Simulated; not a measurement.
Consider the substitution at a C–C bond: `O=C(O)CS` + `[NH2][AlH2]` → `[AlH2][NH]CS` + `O=CO`.

Computed with an electronic-structure code on PBE0-D4/def2-TZVP structures; ΔE is electronic, products minus reactants. CBS: MP2 limit from def2 TZ/QZ plus the TZ coupled-cluster correction, frozen cores. This one scheme is used for every species. DFT in def2-TZVPP. B3LYP here is the variant with VWN-RPA as its local correlation; programs differ in this. One conformer a species, not always the lowest.

```csv
level,ΔE (kJ/mol)
B3LYP-D4,46.2
r2SCAN0-D4,53.7
B2PLYP,48.7
PBE0,49.3
B3LYP,46.9
LC-ωPBE,54.6
RPA@PBE/def2-TZVPP,46.9
HF/def2-QZVPP,53.7
```

What does CCSD(T)/CBS give? (Best estimate.)

The program gave: +52.4 kJ/mol. The listed levels differ from it by -6.2, 1.3, -3.7, -3.1, -5.5, 2.2, -5.5, 1.3 kJ/mol.

What do rigid-rotor, harmonic-oscillator terms from PBE0-D4/def2-TZVP frequencies (298.15 K, 1 bar) make of the CCSD(T)/CBS value? (Estimate.)

The program gave: ΔZPE = +1.3 kJ/mol, ΔH = +53.5 kJ/mol, ΔS = 9 J/(mol·K), ΔG = +50.8 kJ/mol.

Largest T1 diagnostic among the species: 0.016.

From BLYP to BHLYP (50 % exact exchange), in def2-TZVPP and without D4, ΔE moves by +9.7 kJ/mol. Leaving LDA and LC-ωPBE aside and taking each functional with its dispersion term where it has one, the values, not all of them listed here, spread over 12.0 kJ/mol, from BLYP-D4 to r2SCAN0-D4. LDA lies +3.7 kJ/mol from PBE without D4. At CCSD(T), def2-SVP lies −9.2 kJ/mol from the extrapolated value and def2-TZVPP −2.0 kJ/mol.

CCSD(T)/CBS has its own doubt, a few kJ/mol and more with outer-core shells, so smaller differences from it don't rank the levels.

Wall-clock times of runs on species here (5 to 10 atoms): BLYP-D4/def2-TZVPP single point (4 runs), 1.2 to 2.9 s each; LC-wPBE/def2-TZVPP single point (4 runs), 1.6 to 3.3 s each; MP2/def2-QZVPP single point (2 runs), 20 to 27 s each; CCSD(T)/def2-QZVPP single point (2 runs), 77 s to 8 min each. They ran on 2 threads of various AMD EPYC and Arm Neoverse processors (where recorded). Some hosts were shared, and the program was a development build.
